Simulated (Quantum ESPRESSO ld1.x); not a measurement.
Task: Fr35+, configuration [Kr] 4d10 4f6 (the NIST ground configuration). All-electron calculation, non-relativistic Kohn-Sham, LDA (Slater exchange, VWN5 correlation), spin-unpolarised, spherical densities, point nucleus; relativity is left out, which matters for an element this heavy. Program: ld1.x of Quantum ESPRESSO 7.5. Some entries of the table are withheld. Estimate them.

orbital,occ.,eigenvalue (hartree),<r> (bohr),r(max) (bohr)
1s,2,-3330.3285,0.01740,(1)
2s,2,-608.7148,0.07297,0.063
2p,6,-589.4088,0.06156,0.049
3s,2,-184.1861,0.1817,0.169
3p,6,-174.9338,0.1725,(2)
3d,10,-157.6509,0.1499,0.125
4s,2,-74.8558,0.3754,0.364
4p,6,-70.6502,0.3732,0.358
4d,10,-62.9210,0.3648,0.344
4f,6,(3),0.3403,0.286

Result: 
(1) 1s r(max) (bohr): 0.012
(2) 3p r(max) (bohr): 0.159
(3) 4f eigenvalue (hartree): -52.6847

The calculation behind this took 1.4 s on one thread (processor not recorded).
